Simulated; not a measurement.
Task: Charge is removed step by step from the 4s down level of neutral arsenic, starting from [Ar] 3d10 4s(up 1, down 1) 4p3. Method: non-relativistic Kohn-Sham, r2SCAN, spin-polarised, spherical densities, point nucleus; open shells are filled with parallel spins first; meta-GGA in the generalised Kohn-Sham scheme; computed with a radial shooting solver on a logarithmic mesh with Libxc functionals. At the starting occupation the eigenvalue is -12.471 eV. Estimate the energy to remove one whole electron from this level, the eigenvalue at the end, and how far E(n) bends from a straight line.

Result: Delta-SCF 16.075 eV; final eigenvalue -19.677 eV; the deviation from the straight line is -0.905 eV at 0.5 electron removed, the largest on the grid computed. Slater's transition state (half an electron removed) gives 16.059 eV. Integrating minus the eigenvalue over the occupation (Janak's theorem) gives 16.074 eV. The mean slope of the eigenvalue, de/dn, is 7.21 eV per electron.

Timing: 9 timed runs behind this took 0.16 to 0.24 s of wall time each (median 0.19 s), on one thread (processor not recorded).
